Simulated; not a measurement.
Calculated with an electronic-structure code (gas phase, PBE0-D4/def2-TZVP geometries, no zero-point term in ΔE). CBS: MP2 limit from def2 TZ/QZ plus the TZ coupled-cluster correction, frozen cores. Functionals use def2-TZVPP. Each species was taken in one conformer, which may not be the lowest.

Reaction (redistribution): `C[C@H]1N[Si@H]1C` + `OC(F)[SiH3]` → `CC1N[SiH2]1` + `C[SiH2]C(O)F`

| level | ΔE (kJ/mol) |
| --- | --- |
| r2SCAN-D4 | 1.9 |
| ωB97X-V | 2.2 |
| PBE | 2.2 |
| MP2/def2-TZVPP | 2.4 |

Problem. What does CCSD(T)/CBS give? (Estimate.)

Solution. The calculation gave: +2.1 kJ/mol. The listed levels differ from it by -0.2, 0.1, 0.1, 0.3 kJ/mol.

Largest T1 diagnostic among the species: 0.012.

CCSD(T)/CBS has its own doubt, a few kJ/mol and more with outer-core shells, so smaller differences from it don't rank the levels.

Wall-clock times of runs on species here: CCSD(T)/def2-TZVPP single point (4 runs), 1.7 to 8 min each. They ran on 2 to 4 threads of Arm Neoverse V1. Shared hosts; development build.
